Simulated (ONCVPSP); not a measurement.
Plane-wave convergence, ONCV potential for francium

- Element: francium
- Generator: ONCVPSP 4.0.1
- Type: optimised norm-conserving Vanderbilt (ONCV)
- Functional: PBEsol
- Relativity: scalar-relativistic
- Frozen core: [Xe] 4f14 5d10
- Valence charge: 9
- Reference configuration: 6s2 6p6 7s1
- Partial waves: 6s+7s: rc 3.40 bohr, ncon 4, nbas 8, qcut 4.4 1/bohr, 2 projectors; 6p: rc 3.00 bohr, ncon 4, nbas 9, qcut 5 1/bohr, 2 projectors, debl 2.8 Ha; d scattering state at 0.07 Ha: rc 2.70 bohr, ncon 3, nbas 6, qcut 4.1 1/bohr, 2 projectors, debl 0.6 Ha
- Local potential: polynomial inside 2.10 bohr (lpopt 5, dvloc0 0 Ha)
- Core correction: Teter function, fcfact 5, rcfact 1.3

**Question.** For each optimised wave give the share of its norm inside rc, the residual kinetic energy above qcut (Ha) and the cutoffs (Ha) for errors of 10, 1, 0.1 and 0.01 mHa per electron.

**Answer.**

```json
{"wave": "6s", "norm inside rc": "0.988", "residual KE": "8.1e-09", "10 mHa": "1.6", "1 mHa": "4.4", "0.1 mHa": "6.0", "0.01 mHa": "7.0"}
{"wave": "7s", "norm inside rc": "0.118", "residual KE": "3.1e-08", "10 mHa": "1.2", "1 mHa": "4.0", "0.1 mHa": "6.1", "0.01 mHa": "7.3"}
{"wave": "6p", "norm inside rc": "0.839", "residual KE": "4.2e-08", "10 mHa": "2.5", "1 mHa": "6.4", "0.1 mHa": "8.4", "0.01 mHa": "9.9"}
{"wave": "p projector 2", "norm inside rc": "0.193", "residual KE": "1.4e-05", "10 mHa": "6.4", "1 mHa": "8.9", "0.1 mHa": "11.0", "0.01 mHa": "13.8"}
{"wave": "d projector 1", "norm inside rc": "0.274", "residual KE": "1.3e-06", "10 mHa": "1.9", "1 mHa": "2.8", "0.1 mHa": "4.6", "0.01 mHa": "7.0"}
{"wave": "d projector 2", "norm inside rc": "0.258", "residual KE": "4.2e-05", "10 mHa": "2.5", "1 mHa": "3.2", "0.1 mHa": "4.5", "0.01 mHa": "24.7"}
```

The occupied waves need 6.4 Ha and 8.4 Ha for 1 and 0.1 mHa. Note: no bound ghost flagged; GHOST(+) flagged for s at 47.1 eV, p at 133.5 eV.

Run time: the ONCVPSP run behind this needed 5.8 s of wall time on one thread (processor not recorded).
